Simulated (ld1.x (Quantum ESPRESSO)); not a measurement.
# Logarithmic derivatives: francium, TM

francium, norm-conserving Troullier–Martins (Kleinman–Bylander form), made with ld1.x (Quantum ESPRESSO) 7.5 (PBE, non-relativistic). Core [Xe] 4f14 5d10, reference 6s2 6p6 6d1 7s0 7p0. Waves: 6s (bound): rc 3.10 bohr; 6p (bound): rc 2.20 bohr; 6d (bound): rc 4.20 bohr; 5f channel at 0.05 Ry: rc 3.50 bohr. Local part: all-electron potential smoothed inside 2.40 bohr (lloc = -1). Core correction: a·sin(br)/r model core, default radius (core density twice the valence density).

The phase is arctan(r·u′/u) with u = r·R(r), unwrapped; energies in Ry, scanned from -4 to 5 Ry. A pole is an energy at which the radial function vanishes at the test radius. The pseudo phase is shifted by a multiple of π to meet the all-electron one at the reference energy, and phase errors are pseudo minus all-electron; the curves can meet again beyond the range given. Levels narrower than the energy grid can be missing from the lists of poles.

| channel | radius (bohr) | reference energy (Ry) | poles, all-electron | poles, pseudo | unbroken range about the reference energy with phases within 0.05 rad | phase error 1 Ry above the reference energy (rad) |
| --- | --- | --- | --- | --- | --- | --- |
| s | 4.55 | -1.63 | -1.62, 0.95, 4.33 | -1.62, -0.07, 1.26, 4.60 | below -0.5 | -0.018 |
| p | 4.55 | -0.89 | -0.84, 1.50 | -0.84, 1.43, 4.01 | below 0.3 | -0.013 |
| d | 4.55 | -0.04 | 0.32, 2.67 | 0.32, 2.39, 4.88 | below 1.0 | -0.034 |
| f | 4.55 | 0.05 | 0.44, 1.92, 4.69 | 0.46, 2.23 | below 0.3 | +0.658 |

Note: ghost state, extra bound levels that the all-electron valence spectrum of the same l lacks: s at -2.81 eV. A true bound ghost makes a file unfit for plane-wave use.

Phases in the d channel:

| E (Ry) | all-electron | pseudo |
| --- | --- | --- |
| -4.00 | 1.460 | 1.460 |
| -3.76 | 1.457 | 1.457 |
| -3.52 | 1.453 | 1.453 |
| -3.28 | 1.448 | 1.448 |
| -3.04 | 1.444 | 1.444 |
| -2.80 | 1.438 | 1.438 |
| -2.56 | 1.432 | 1.432 |
| -2.32 | 1.425 | 1.425 |
| -2.08 | 1.416 | 1.416 |
| -1.84 | 1.406 | 1.406 |
| -1.60 | 1.393 | 1.393 |
| -1.36 | 1.377 | 1.377 |
| -1.12 | 1.355 | 1.355 |
| -0.88 | 1.323 | 1.323 |
| -0.64 | 1.270 | 1.270 |
| -0.40 | 1.156 | 1.155 |
| -0.16 | 0.680 | 0.679 |
| 0.08 | -1.200 | -1.200 |
| 0.32 | -1.569 | -1.571 |
| 0.56 | -1.704 | -1.708 |
| 0.80 | -1.829 | -1.843 |
| 1.04 | -2.062 | -2.123 |
| 1.28 | -2.925 | -3.292 |
| 1.52 | -4.149 | -4.292 |
| 1.76 | -4.460 | -4.524 |
| 2.00 | -4.577 | -4.622 |
| 2.24 | -4.641 | -4.682 |
| 2.48 | -4.684 | -4.729 |
| 2.72 | -4.718 | -4.775 |
| 2.96 | -4.749 | -4.833 |
| 3.20 | -4.781 | -4.941 |
| 3.44 | -4.819 | -5.332 |
| 3.68 | -4.873 | -7.213 |
| 3.92 | -4.968 | -7.634 |
| 4.16 | -5.219 | -7.740 |
| 4.40 | -6.408 | -7.793 |
| 4.64 | -7.414 | -7.827 |
| 4.88 | -7.629 | -7.854 |

Timing: the calculation behind this took 2.3 s (wall time) on one thread (processor not recorded).
